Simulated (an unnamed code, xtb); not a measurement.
# CH5BrSi2: 14 structures ranked

14 gas-phase structures of CH5BrSi2, found in a search over its isomers (lower ones may exist). Each was relaxed with GFN2-xTB; where two conformers were screened, the lower at r2SCAN-D4/def2-SVP is listed:

A. `C[SiH2][Si]Br`, a singlet
B. `C[Si][SiH2]Br`, a triplet
C. `[SiH3]/C=[SiH]/Br`, a singlet
D. `C=[Si]([SiH3])Br`, a singlet
E. `Br[Si@@H]1C[SiH2]1`, a singlet
F. `[SiH]C[SiH2]Br`, a singlet
G. `[SiH3]/C=[SiH]\Br`, a singlet
H. a singlet given by its coordinates
I. `C[Si@H]([SiH])Br`, a singlet
J. a singlet given by its coordinates
K. `C[Si][SiH2]Br`, a singlet
L. `[SiH3]C[Si]Br`, a singlet
M. `C=[SiH][SiH2]Br`, a singlet
N. `[SiH2]=C[SiH2]Br`, a singlet

H (Å):

```xyz
9

C    -2.6942    2.2457   -0.0787
Br   -0.8931   -0.4495   -0.3403
Si   -1.1873    1.5134    0.8354
Si   -1.3991    1.1395    3.0236
H    -2.4295    2.5441   -1.0911
H    -3.5057    1.5243   -0.1521
H    -3.0648    3.1243    0.4419
H    -0.4033    0.3497    3.7593
H    -1.4460    2.4018    3.7800
```

Close contacts (Å): C1–Si3 1.91, Br2–Si3 2.31, Si3–Si4 2.23, C1–H5 1.09, C1–H6 1.09, C1–H7 1.09, Si4–H8 1.47, Si4–H9 1.47.

J (Å):

```xyz
9

C    -1.0156    2.6156    1.8893
Br   -3.2933   -1.0415   -1.1434
Si   -2.2775    1.9825    0.6216
Si   -2.2004   -0.2668    0.7799
H    -1.3628    3.5274    2.3667
H    -0.8180    1.8880    2.6714
H    -0.0670    2.8437    1.4098
H    -2.5973    3.2693   -0.0624
H    -3.3638   -0.4880    1.6934
```

Close contacts (Å): C1–Si3 1.90, Br2–Si4 2.34, Si3–Si4 2.26, C1–H5 1.09, C1–H6 1.09, C1–H7 1.09, Si3–H8 1.49, Si4–H9 1.50.

**Question.** Make a reasoned guess at their ranking by r2SCAN-D4/def2-SVP single-point energy.

**Answer.** Calculated order at r2SCAN-D4/def2-SVP: E (0.000), L (0.141), H (0.301), N (0.304), A (0.371), C (0.389), G (0.415), D (0.483), F (0.487), M (0.509), I (0.848), K (0.878), J (1.067), B (1.076) eV. Less than 1 kcal/mol parts H and N; A and C; C and G; D and F; F and M; I and K; J and B, so the order within those pairs means little. CCSD(T)/def2-SVP + ΔMP2/def2-TZVPP after further relaxation puts L lowest instead.

Energies above the lowest of each column, in eV; the last columns are at B3LYP-D3(BJ)/def2-SVP geometries and were run for some of them only (a dash: not run or not comparable):

| structure | GFN2-xTB | HF/STO-3G | r2SCAN-D4/def2-SVP | B3LYP-D3(BJ)/def2-SVP | CCSD(T)/def2-SVP + ΔMP2/def2-TZVPP |
| --- | --- | --- | --- | --- | --- |
| E | 0.697 | 0.783 | 0.000 | 0.222 | 0.121 |
| L | 0.158 | 0.000 | 0.141 | 0.000 | 0.000 |
| H | 0.593 | 1.373 | 0.301 | 0.309 | 0.309 |
| N | 0.000 | 1.824 | 0.304 | 0.342 | – |
| A | 0.214 | 0.279 | 0.371 | 0.187 | 0.256 |
| C | 0.408 | 1.816 | 0.389 | – | – |
| G | 0.392 | 1.848 | 0.415 | – | – |
| D | 0.614 | 1.664 | 0.483 | – | – |
| F | 0.409 | 0.506 | 0.487 | – | – |
| M | 0.610 | 1.698 | 0.509 | – | – |
| I | 0.347 | 0.923 | 0.848 | – | – |
| K | 0.194 | 0.597 | 0.878 | – | – |
| J | 0.474 | 2.114 | 1.067 | – | – |
| B | – | 1.056 | 1.076 | – | – |

CCSD(T)/def2-SVP + ΔMP2/def2-TZVPP puts L lowest of those it was run on; GFN2-xTB picks N, r2SCAN-D4/def2-SVP picks E. CCSD(T)/def2-SVP + ΔMP2/def2-TZVPP orders those it was run on as L (0.000), E (0.121), A (0.256), H (0.309) eV. Some further structures that were screened fall inside this span and aren't listed. Flexible structures stand in one conformer each, not always the lowest. Frequencies (B3LYP-D3(BJ)/def2-SVP) were run for A, E, H, L alone. GFN2-xTB has no spin polarisation and isn't compared across spin states. Open shells are spin-unrestricted. ΔMP2 is the change of the MP2 energy from the smaller to the larger basis.

Over these structures GFN2-xTB departs from r2SCAN-D4/def2-SVP by 0.280 eV on average once a common shift is removed. The r2SCAN-D4/def2-SVP energy: about 9.1 s on a shared host (unnamed code).

Hardware used for the timed runs behind this: 2 threads of AMD EPYC (Zen 3). The machines were shared, and the unnamed code was a development build.
